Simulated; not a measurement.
Es+, configuration [Rn] 5f(up 6.25, down 4.75) 7s(up 0.5, down 0.5) (fractional occupations, a model configuration).

Method: non-relativistic Kohn-Sham, r2SCAN, spin-polarised, spherical densities, point nucleus; meta-GGA in the generalised Kohn-Sham scheme; relativity is left out, which matters for an element this heavy; computed with a radial shooting solver on a logarithmic mesh with Libxc functionals.

Energy parts (Ry):
| part | energy |
|---|---|
| total | -61100.0324 |
| kinetic | 61088.5763 |
| electron-nucleus | -144957.2794 |
| Hartree | 23752.5505 |
| exchange-correlation | -983.8797 |

Orbitals (lengths in bohr, moments of r in powers of bohr; <r^-3> diverges for s and p1/2; r(90%) holds 90 % of the orbital's charge):
orbital  occ.  eigenvalue (Ry)  r(90%)  <r^-3>      <r>
1s up       1        -8606.584  0.0271       -  0.01527
1s down     1        -8606.584  0.0271       -  0.01527
2s up       1        -1517.740  0.0975       -  0.06371
2s down     1        -1517.740  0.0975       -  0.06371
2p up       3        -1471.609  0.0865   35380  0.05369
2p down     3        -1471.608  0.0865   35380  0.05369
3s up       1        -392.6105   0.229       -   0.1577
3s down     1        -392.5782   0.229       -   0.1577
3p up       3        -369.7288   0.222    8152   0.1493
3p down     3        -369.6998   0.222    8153   0.1493
3d up       5        -327.0242   0.198    1493   0.1290
3d down     5        -327.0040   0.198    1493   0.1290
4s up       1        -103.3613   0.471       -   0.3315
4s down     1        -103.3571   0.471       -   0.3315
4p up       3        -92.46199   0.473    2189   0.3298
4p down     3        -92.45616   0.473    2189   0.3298
4d up       5        -72.10200   0.476   371.7   0.3237
4d down     5        -72.09184   0.476   371.6   0.3237
4f up       7        -43.76711   0.467   99.55   0.3057
4f down     7        -43.74573   0.467   99.54   0.3056
5s up       1        -22.95692   0.947       -   0.6735
5s down     1        -22.86757   0.946       -   0.6730
5p up       3        -18.52195   0.989   544.8   0.6977
5p down     3        -18.42883   0.988   546.2   0.6972
5d up       5        -10.66206    1.10   79.04   0.7624
5d down     5        -10.56287    1.10   79.25   0.7620
5f up    6.25         -1.45840    1.66   11.99    1.047
5f down  4.75         -1.36598    1.68   11.90    1.055
6s up       1         -3.38684    2.20       -    1.540
6s down     1         -3.33827    2.21       -    1.549
6p up       3         -2.17833    2.51   77.45    1.735
6p down     3         -2.14357    2.53   75.50    1.747
7s up     0.5         -0.56949    6.16       -    4.303
7s down   0.5         -0.56424    6.21       -    4.338

The highest occupied level is 7s down at -7.677 eV. The density falls to 0.001 e/bohr^3 at r = 4.66 bohr.

Time and hardware: the run behind this took 0.33 s of wall time on one thread (processor not recorded).
